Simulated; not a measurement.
All-electron atom: Pa in [Rn] 5f2 6d1 7s2. All-electron calculation, Dirac Kohn-Sham, PBE, spin-unpolarised, spherical densities, finite nucleus; open shells fill j = l - 1/2 first; Fermi nuclear charge, rms radius 5.6995 fm. Program: a radial shooting solver on a logarithmic mesh with Libxc functionals.

Spin-orbit splittings of the eigenvalues, e(l+1/2) - e(l-1/2), with zeta = 2 splitting/(2l+1) and mean radii in bohr:

| shell | occ. | splitting (eV) | zeta (eV) | <r> j=l-1/2 | <r> j=l+1/2 |
|---|---|---|---|---|---|
| 2p | 6 | 3625 | 2417 | 0.04661 | 0.05669 |
| 3p | 6 | 832.7 | 555.1 | 0.1406 | 0.1588 |
| 3d | 10 | 170.0 | 67.99 | 0.1370 | 0.1424 |
| 4p | 6 | 215.8 | 143.9 | 0.3242 | 0.3605 |
| 4d | 10 | 39.83 | 15.93 | 0.3579 | 0.3688 |
| 4f | 14 | 10.27 | 2.933 | 0.3597 | 0.3651 |
| 5p | 6 | 50.18 | 33.45 | 0.7118 | 0.7910 |
| 5d | 10 | 7.401 | 2.960 | 0.8917 | 0.9201 |
| 5f | 2 | 0.6890 | 0.1969 | 1.604 | 1.677 |
| 6p | 6 | 8.113 | 5.409 | 1.699 | 1.940 |
| 6d | 1 | 0.4522 | 0.1809 | 3.248 | 3.472 |

Time and hardware: the run behind this took 0.22 s on one thread (processor not recorded).
